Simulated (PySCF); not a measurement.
Two species compared at the same levels of theory.

First species: C8H5ClO2S.
InChI=1S/C8H5ClO2S/c1-2-7-4-3-5-8(6-7)12(9,10)11/h1,3-6H

Second species: C6H16P2.
SMILES: `CPCCCP(C)C`

Levels: PBE0/pcSseg-1 for dipole moment, HOMO energy, LUMO energy and HOMO–LUMO gap; GFN2-xTB for rotational constant A and rotational constant C. Geometries: GFN2-xTB. Each structure is a single optimised conformer of the isolated species, non-relativistic unless stated. Electronic properties by PySCF.

Dipoles, sizes and rotational constants follow the conformer. The torsions of the flexible species, by atom-mapped SMILES:
- `[CH:1]#[C:2][c:3]1[cH:4][cH:5][cH:6][c:7]([S:8](=[O:9])(=[O:10])[Cl:11])[cH:12]1`: C6–C7–S8–O9 23°
- `[CH3:1][PH:2][CH2:3][CH2:4][CH2:5][P:6]([CH3:7])[CH3:8]`: C1–P2–C3–C4 -170°, P2–C3–C4–C5 180°, C3–C4–C5–P6 -61°, C4–C5–P6–C7 -177°

| property | column X | column Y |
| --- | --- | --- |
| dipole moment | 1.39 D | 5.06 D |
| HOMO energy | -6.41 eV | -7.73 eV |
| LUMO energy | 0.76 eV | -2.23 eV |
| HOMO–LUMO gap | 7.17 eV | 5.50 eV |
| rotational constant A | 2.986 GHz | 1.358 GHz |
| rotational constant C | 0.502 GHz | 0.407 GHz |

(1) Which column belongs to which species?

(2) How does each property change from the first species to the second?

## Answers

(1) Column X is the second species and column Y the first. The first has 17 atoms and 102 electrons, the second 24 and 82.

(2) dipole moment -3.67 D; HOMO energy +1.32 eV; LUMO energy +2.99 eV; HOMO–LUMO gap +1.67 eV; rotational constant A +1.628 GHz; rotational constant C +0.095 GHz.

On the first: The dipole matches unit charges of opposite sign 1.05 Å apart (1 e·Å = 4.8032 D).

On the second: The dipole matches unit charges of opposite sign 0.29 Å apart (1 e·Å = 4.8032 D). A dipole of 1.39 D is allowed in C1, and pure rotational transitions are dipole-allowed.

Timing: of two timed runs behind this (PBE0/pcSseg-1 NMR shielding; inputs of 17 to 24 atoms), the shorter needed 51 s of wall time and the longer 3 min, on one thread (processor not recorded).
